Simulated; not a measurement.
The actinium ion Ac3+, 86 electrons, occupied as [Rn].

All-electron calculation, scalar-relativistic Kohn-Sham, LB94 model potential, spin-polarised, spherical densities, finite nucleus; Fermi nuclear charge, rms radius 5.6697 fm. Program: a radial shooting solver on a logarithmic mesh with Libxc functionals.

Energy parts (eV):
| part | energy |
|---|---|
| kinetic | 812670.57 |
| electron-nucleus | -1760464.02 |
| Hartree | 260801.90 |
(The LB94 potential has no energy functional, so no total or exchange-correlation energy is given.)

Orbitals (lengths in bohr, moments of r in powers of bohr; r(90%) holds 90 % of the orbital's charge):
| orbital | occ. | eigenvalue (eV) | <1/r> | r(90%) |
|---|---|---|---|---|
| 1s | 2 | -107348.9 | 115.8 | 0.0264 |
| 2s | 2 | -19863.30 | 27.28 | 0.0937 |
| 2p | 6 | -16700.29 | 23.20 | 0.0908 |
| 3s | 2 | -4983.022 | 10.08 | 0.228 |
| 3p | 6 | -4096.897 | 8.921 | 0.237 |
| 3d | 10 | -3285.031 | 8.313 | 0.223 |
| 4s | 2 | -1260.524 | 4.371 | 0.483 |
| 4p | 6 | -971.7430 | 3.876 | 0.523 |
| 4d | 10 | -666.0389 | 3.505 | 0.558 |
| 4f | 14 | -336.9141 | 3.162 | 0.588 |
| 5s | 2 | -294.0742 | 1.957 | 1.01 |
| 5p | 6 | -205.9241 | 1.687 | 1.14 |
| 5d | 10 | -110.4474 | 1.380 | 1.39 |
| 6s | 2 | -69.1639 | 0.8388 | 2.23 |
| 6p | 6 | -47.6782 | 0.6732 | 2.75 |

The highest occupied level is 6p at -47.678 eV. For comparison, the ionisation energy in NIST's Atomic Spectra Database is 45 eV (semi-empirical). In exact Kohn-Sham theory the highest level is minus the ionisation energy, but local and semilocal functionals leave it too shallow, through self-interaction and a potential that decays too fast; potentials with the right tail come closer.

Beside tabulated values, note that scalar-relativistic runs lack spin-orbit coupling.

The calculation behind this took 0.32 s (wall time) on one thread (processor not recorded).
